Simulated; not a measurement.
Valence configurations of Lr IV (all share [Rn]). All-electron calculation, scalar-relativistic Kohn-Sham, PBE, spin-unpolarised, spherical densities, finite nucleus; Fermi nuclear charge, rms radius 5.95 fm (estimated from 0.836 A^(1/3) + 0.57 fm). Program: a radial shooting solver on a logarithmic mesh with Libxc functionals. Energies are relative to 5f14; eigenvalues in eV.

\begin{tabular}{lrrrrr}
valence & E (eV) & e(5f) & e(6d) & e(7p) & e(7s) \\ \hline
5f14 & 0.000 & -37.579 & - & - & - \\
5f12 6d2 & 35.138 & -48.389 & -27.162 & - & - \\
5f13 6d1 & 15.730 & -42.942 & -25.470 & - & - \\
5f13 7p1 & 23.209 & -46.714 & - & -20.133 & - \\
5f12 7p2 & 53.466 & -56.096 & - & -22.225 & - \\
5f13.5 7s0.5 & 6.685 & -41.224 & - & - & -26.620 \\
5f12 7s2 & 34.907 & -52.682 & - & - & -29.676 \\
5f12 6d0.5 7s1.5 & 34.814 & -51.583 & -29.248 & - & -29.166 \\
5f10 7s2 7p2 & 114.78 & -72.212 & - & -24.427 & -35.342 \\
5f12.5 6d1 7s0.5 & 24.577 & -46.679 & -26.993 & - & -27.675 \\
\end{tabular}

NIST lists [Rn] 5f14 as the ground configuration; this level of theory agrees among the configurations tried. The energies are those of spherical spin-averaged densities, not of single terms.

Run times: 10 timed runs behind this needed 0.14 to 0.16 s of wall time each (median 0.14 s), on one thread (processor not recorded).
